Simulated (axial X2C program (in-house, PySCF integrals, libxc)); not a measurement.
**Curves of RgBr⁺ by EOM-IP-CCSD**

Computed with an axial X2C code built on PySCF integrals: two-component X2C with atomic mean-field Coulomb and Gaunt terms, Gaussian nuclei, basis Rg dyall-cv3z, Br dyall-cv3z with contracted cores.

Energies in eV from the lowest point of the lowest state; states are followed by energy order within each Ω. Reference: RgBr, 18 electrons correlated in 90 virtual spinors with an MP2 remainder; levels at this size can be off by some tenths of an eV. Masses 282.000 and 78.918 u.

```
R (Å)  (1)Ω=3/2  (1)Ω=1/2  (1)Ω=5/2
2.154    0.1553    0.9437    1.1862
2.247    0.0000    0.7321    0.8276
2.341    0.0658    0.7369    0.7386
2.446    0.2922    0.8893    0.8455
2.552    0.5953    1.1145    1.0839
2.692    1.0152    1.4335    1.4982
```

Problem. Fit the curves (1)Ω=3/2, (1)Ω=1/2, (1)Ω=5/2 near their minima.

Solution. At EOM-IP-CCSD from RgBr (the fit fixes ωe to about one per cent; ωe of higher roots by this method can be off by ten per cent):

```tsv
state	Te (cm⁻¹)	Re (Å)	ωe (cm⁻¹)
(1)Ω=3/2	0	2.259	320.9
(1)Ω=1/2	5770	2.289	291.3
(1)Ω=5/2	5970	2.335	300.6
```

For RgBr at CCSD, and between the minima:

Re = 2.340 Å, ωe = 275.9 cm⁻¹; removing the electron costs 9.882 eV without zero-point terms.

T1 of the reference reaches 0.038 (Lee–Taylor). Curves followed by order can swap character. Number of frozen shells: Rg 6 s, 5 p, 3 d, 2 f; Br 3 s, 2 p, 1 d. Roots with under 60 % one-particle weight at any point are counted in the labels but not shown, and the list ends where the roots sought for some Ω run out; states that need a further excitation are missing and may lie low or lowest. Curves with a minimum but no constants failed the fit check.

Time and hardware: 7 timed runs behind this (inputs of 2 atoms) took 33 s to 5.8 min of wall time each (median 39 s), on one thread of Arm Neoverse N1. The hosts were shared with other jobs.
